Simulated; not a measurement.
Reactions of CH6BBrOSi (`BOC[SiH2]Br`).

Calculated with an electronic-structure code (gas phase, PBE0-D4/def2-TZVP geometries, no zero-point term in ΔE). CCSD(T)/CBS is the MP2 limit (def2-TZVPP, def2-QZVPP) plus CCSD(T) − MP2 in def2-TZVPP, frozen cores. DFT in def2-TZVPP. For Br outer-core shells are correlated without core-valence functions, which leaves a few kJ/mol of doubt a bond. Scalar relativity is left out up to krypton. Each species was taken in one conformer, which may not be the lowest. Close contacts that the SMILES don't draw, and that count in the energies: H···B 1.31 Å in `B[Si](B)(C)[SiH3]`.

```
                                                              reaction  CCSD(T)/CBS(def2) (eV)
                            `BOC[SiH2]Br` + HBr → `Br[SiH2]Br` + `BOC`                   -1.08
`BOC[SiH2]Br` + `B[SiH](C)[SiH3]` → `B[Si](B)(C)[SiH3]` + `OC[SiH2]Br`                    1.33
                     `BOC[SiH2]Br` + `CBOC` → `BB(C)OC` + `OC[SiH2]Br`                    1.86
                                     `BOC[SiH2]Br` → `BOC` + `[SiH]Br`                       ?
```

Fill in the missing values. (An estimate is asked.)

The program gave: `BOC[SiH2]Br` → `BOC` + `[SiH]Br`: +1.86 eV.

Largest T1 diagnostic: 0.014, for `BOC`.

Wall-clock times of runs on species here (2 to 15 atoms): PBE0-D4/def2-TZVPP single point (10 runs), 0.5 to 4.8 s each; CCSD(T)/def2-TZVPP single point (10 runs), 0.89 s to 16 min each. They ran on 2 to 4 threads of various AMD EPYC and Arm Neoverse processors (where recorded). Some hosts were shared, and the program was a development build.
